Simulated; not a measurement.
Values are calculated unless marked as measured or tabulated.
Problem. Md VII, 95 electrons, occupied as [Rn] 5f9. Level of theory: scalar-relativistic Kohn-Sham, SCAN, spin-polarised, spherical densities, finite nucleus; open shells are filled with parallel spins first (spin-orbit coupling, left out, can overturn this in heavy ions); meta-GGA in the generalised Kohn-Sham scheme; Fermi nuclear charge, rms radius 5.89 fm (estimated from 0.836 A^(1/3) + 0.57 fm) (a radial shooting solver on a logarithmic mesh with Libxc functionals). Some entries of the table are withheld. Estimate them.

orbital  occ.  eigenvalue (eV)  <1/r> (bohr^-1)  r(max) (bohr)
1s down     1        -146448.7            146.7       0.006773
1s up       1        -146448.6            146.7       0.006773
2s up       1        -28530.07            34.69        0.04151
2s down     1        -28530.00            34.69        0.04151
2p up       3        -22836.65            27.27        0.03659
2p down     3        -22836.59            27.27        0.03659
3s up       1        -7496.996            12.65         0.1183
3s down     1        -7496.245            12.65         0.1183
3p up       3        -5944.945            10.61         0.1236
3p down     3        -5944.058            10.61         0.1235
3d up       5        -4784.990            9.708         0.1017
3d down     5        -4784.168            9.709         0.1017
4s up       1        -2084.813            5.541         0.2626
4s down     1        -2084.193            5.539         0.2626
4p up       3        -1578.484            4.747         0.2851
4p down     3        -1577.948            4.746         0.2851
4d up       5        -1134.385            4.276         0.2876
4d down     5        -1133.716            4.276         0.2877
4f up       7        -689.8369            3.933         0.2459
4f down     7        -688.7554            3.933         0.2461
5s up       1        -552.0638            2.562         0.5335
5s down     1        -548.6909            2.570         0.5328
5p up       3        -389.5560            2.182         0.5985
5p down     3        -385.3916            2.187         0.5969
5d up       5        -235.3191              (1)            (2)
5d down     5        -230.9331              (3)            (4)
6s up       1        -143.4732            1.140          1.095
6s down     1        -142.4438            1.129          1.096
6p up       3        -101.4855           0.9184            (5)
6p down     3        -100.5194           0.9173            (6)
5f up       7         -92.2101            1.385         0.7795
5f down     2         -88.1564            1.374         0.7844

Solution. 
(1) 5d up <1/r> (bohr^-1): 1.852
(2) 5d up r(max) (bohr): 0.6633
(3) 5d down <1/r> (bohr^-1): 1.852
(4) 5d down r(max) (bohr): 0.6614
(5) 6p up r(max) (bohr): 1.296
(6) 6p down r(max) (bohr): 1.304

Cost: the run behind this took 0.33 s of wall time on one thread (processor not recorded).
